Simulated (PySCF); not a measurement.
**Magnetisability: (H2Ga-mu-NHMe)2**

Geometry:
| atom | x (Å) | y (Å) | z (Å) |
| --- | --- | --- | --- |
| Ga1 | 0.922 | 0.932 | 0.964 |
| H2 | 0.810 | 1.631 | 2.340 |
| H3 | 2.174 | 1.018 | 0.059 |
| N4 | -0.726 | 1.296 | -0.156 |
| C5 | -0.478 | 1.418 | -1.604 |
| Ga6 | -1.481 | -0.492 | 0.440 |
| H7 | -1.831 | -1.334 | -0.809 |
| H8 | -2.454 | -0.287 | 1.626 |
| N9 | 0.358 | -1.011 | 1.107 |
| C10 | 1.065 | -1.875 | 0.146 |
| H11 | -1.301 | 2.084 | 0.144 |
| H12 | -0.322 | 2.461 | -1.896 |
| H13 | -1.310 | 1.003 | -2.188 |
| H14 | 0.429 | 0.857 | -1.857 |
| H15 | 0.416 | -1.438 | 2.032 |
| H16 | 0.966 | -1.435 | -0.851 |
| H17 | 0.631 | -2.881 | 0.118 |
| H18 | 2.134 | -1.949 | 0.384 |

Theory: GIAO PBE0/def2-SVP magnetisability, rotational g tensor and spin-rotation constants, non-relativistic, gas phase (PySCF). Geometry: GFN2-xTB.

The calculation is non-relativistic, which matters for the atoms heavier than Zn.

What are the magnetisability and the molar susceptibility?

Isotropic -1525 × 10⁻³⁰ J/T², or -91.9 × 10⁻⁶ cm³/mol; principal values -1588, -1552, -1437 × 10⁻³⁰ J/T², anisotropy 137 × 10⁻³⁰ J/T² (root of half the summed squared differences of the principal values). The susceptibility is in cgs units.

Split it along the inertial axes a, b, c into diamagnetic and paramagnetic parts about the centre of mass, with the quadrupole moment.


| axis | χ (10⁻⁶ cm³/mol) | diamagnetic (10⁻⁶ cm³/mol) | paramagnetic (10⁻⁶ cm³/mol) | summed x² of all electrons (Å²) | quadrupole Θ (D Å) |
| --- | --- | --- | --- | --- | --- |
| a | -86.5 | -820.9 | 734.4 | 161.8 | -13.51 |
| b | -95.5 | -964.9 | 869.4 | 127.9 | +16.96 |
| c | -93.6 | -1229.0 | 1135.4 | 65.6 | -3.45 |

Anisotropies 2χaa − χbb − χcc = +16.0 and 2χbb − χaa − χcc = -10.8 × 10⁻⁶ cm³/mol. Θ is traceless in Buckingham's convention.

And the rotational g tensor?


| axis | rotational constant (GHz) | g | nuclear part | electronic part |
| --- | --- | --- | --- | --- |
| a | 1.8426 | -0.0131 | 0.6226 | -0.6357 |
| b | 1.3305 | -0.0151 | 0.5284 | -0.5435 |
| c | 1.0204 | -0.0067 | 0.5376 | -0.5443 |

Asymmetric top; isotopes 12C, 69Ga, 1H, 14N; no vibrational averaging.

Cost: the PySCF run behind this (18 atoms in its input) took 40 s on one thread of Arm Neoverse V1, with a peak memory of 0.84 GiB. The host was shared with other jobs, which can slow a run.
